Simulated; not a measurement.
Values are calculated unless marked as measured or tabulated.
All-electron atom: Ni IV in [Ne] 3s1.5 3p6 3d7 4s0.5 (fractional occupations, a model configuration). Code: a radial shooting solver on a logarithmic mesh with Libxc functionals. Model: scalar-relativistic Kohn-Sham, r2SCAN, spin-polarised, spherical densities, finite nucleus; open shells are filled with parallel spins first; meta-GGA in the generalised Kohn-Sham scheme; Fermi nuclear charge, rms radius 3.7757 fm.

Unscreened Slater integrals over Kohn-Sham orbitals (eV). They are taken over the spin-up orbitals. Empty in this configuration: 4p.

integral,value
"F0(4s,4s)",11.814
"F0(4s,3d)",14.795
"G2(4s,3d)",1.6468
"F0(4s,3p)",15.007
"G1(4s,3p)",1.0855
"F0(4s,3s)",15.070
"G0(4s,3s)",0.78864
"F0(4s,4p)",11.026
"G1(4s,4p)",7.4464
"F0(3d,3d)",29.180
"F2(3d,3d)",13.750
"F4(3d,3d)",8.6055
"F0(3d,3p)",30.563
"F2(3d,3p)",14.629
"G1(3d,3p)",18.010
"G3(3d,3p)",11.022
"F0(3d,3s)",31.134
"G2(3d,3s)",13.764
"F0(3d,4p)",13.236
"F2(3d,4p)",3.1781
"G1(3d,4p)",1.2268
"G3(3d,4p)",1.0957
"F0(3p,3p)",32.315
"F2(3p,3p)",16.222
"F0(3p,3s)",32.926
"G1(3p,3s)",21.846
"F0(3p,4p)",13.398
"F2(3p,4p)",2.8260
"G0(3p,4p)",0.73212
"G2(3p,4p)",0.85357
"F0(3s,3s)",33.595
"F0(3s,4p)",13.445
"G1(3s,4p)",0.83999
"F0(4p,4p)",10.407
"F2(4p,4p)",5.5938

Derived for the open shells (J is the average intra-shell exchange parameter used in DFT+U). 3d: Racah B = F2/49 - 5 F4/441 = 0.1831 eV, C = 35 F4/441 = 0.6830 eV, C/B = 3.73, F4/F2 = 0.626, J = (F2 + F4)/14 = 1.597 eV.

Time and hardware: the calculation behind this took 0.24 s (wall time) on one thread (processor not recorded).
